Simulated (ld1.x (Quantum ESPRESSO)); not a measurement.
**Building the PAW potential for Pd (LDA (PZ), scalar-relativistic).**

- Element: Pd
- Generator: ld1.x (Quantum ESPRESSO) 7.5
- Type: PAW
- Functional: LDA (PZ)
- Relativity: scalar-relativistic
- Frozen core: [Kr]
- Valence charge: 10
- Reference configuration: 4d9.5 5s0 5p0 (charge +0.5)
- Partial waves: 5s (bound, empty): rcut 2.45, rcutus 2.85 bohr; 5s channel at -0.15 Ry: rcut 2.45, rcutus 2.85 bohr; 5p (bound, empty): rcut 2.05, rcutus 2.85 bohr; 5p channel at 1.3 Ry: rcut 2.05, rcutus 2.85 bohr; 4d (bound): rcut 1.85, rcutus 2.10 bohr; 4d channel at 0.25 Ry: rcut 1.85, rcutus 2.10 bohr
- Local potential: all-electron potential smoothed inside 2.50 bohr (lloc = -1)
- Core correction: Bessel-smoothed model core, default radius (core density twice the valence density)
- Augmentation charge: PSQ, inside the norm-conserving radii

What the tests gave:

```json
{"Cutoffs needed": "25 Ry and 40 Ry (the cutoffs (Ry, on a coarse ladder) from which the occupation-weighted sum of valence levels, in a spherical-Bessel basis at the reference potential, stays within 10 and 1 mRy of its value at 400 Ry)", "Ghost test": "no extra level below or beside the all-electron valence levels (s, p, d, f tested) (spherical-Bessel basis up to 400 Ry, 20 bohr box)", "Largest excitation error": "-492 meV (all-electron minus pseudo) for 4d7 5s0 5p0, out of 7 test configurations", "Lowest eigenvalue of the overlap operator": "0.35 (s channel)", "Density cutoff estimated by the generator": "126 Ry"}
```

Generation and tests took about 4.1 s on one core of a shared server CPU.
